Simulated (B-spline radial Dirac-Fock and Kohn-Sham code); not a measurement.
# Characteristic X-ray lines: U

System: the free uranium atom, configuration [Rn] 5f1 6d3 7s2 (an excited configuration).

The run's input, task.json:

```json
{"items": [{
  "Z": 92,
  "q": 0,
  "cfg": [[1, 0, 2], [2, 0, 2], [2, 1, 6], [3, 0, 2], [3, 1, 6], [3, 2, 10], [4, 0, 2], [4, 1, 6], [4, 2, 10], [4, 3, 14], [5, 0, 2], [5, 1, 6], [5, 2, 10], [5, 3, 1], [6, 0, 2], [6, 1, 6], [6, 2, 3], [7, 0, 2]],
  "A": 238,
  "rrms": 5.8571,
  "do": ["binding"]
}]}
```

Run with: `python xray_run.py task.json out`

Calculated with an atomic code on a B-spline grid, using relaxed Dirac-Fock hole states (ΔSCF) with Breit and QED corrections and a finite nucleus. A line energy is the difference of two single-hole energies; the list is a selection of electric-dipole transitions between resolved j subshells. No correlation.

```tsv
line	energy (eV)	wavelength (Å)
Kβ2' (K-N3)	114539.2	0.10825
Kβ2'' (K-N2)	114308.0	0.10847
Kβ1 (K-M3)	111280.3	0.11142
Kβ3 (K-M2)	110401.4	0.11230
Kα1 (K-L3)	98424.5	0.12597
Kα2 (K-L2)	94642.9	0.13100
Lγ4 (L1-O3)	21557.6	0.57513
Lγ6 (L2-O4)	20843.6	0.59483
Lγ3 (L1-N3)	20712.1	0.59861
Lγ2 (L1-N2)	20480.9	0.60537
Lγ1 (L2-N4)	20162.4	0.61493
Lγ5 (L2-N1)	19498.6	0.63586
Lβ3 (L1-M3)	17453.2	0.71038
Lβ1 (L2-M4)	17217.6	0.72010
Lβ5 (L3-O5)	17070.2	0.72632
Lβ7 (L3-O1)	16838.9	0.73629
Lβ4 (L1-M2)	16574.3	0.74805
Lβ2 (L3-N5)	16423.3	0.75493
Lβ15 (L3-N4)	16380.8	0.75689
Lβ6 (L3-N1)	15717.0	0.78885
Lη (L2-M1)	15390.1	0.80561
Lα1 (L3-M5)	13611.9	0.91085
Lα2 (L3-M4)	13436.0	0.92278
Lℓ (L3-M1)	11608.5	1.0680
Mγ (M3-N5)	3567.5	3.4754
Mβ (M4-N6)	3339.1	3.7131
Mα1 (M5-N7)	3173.8	3.9065
Mα2 (M5-N6)	3163.2	3.9196
Mζ1 (M5-N3)	2502.7	4.9539
Mζ2 (M4-N2)	2447.5	5.0658
```
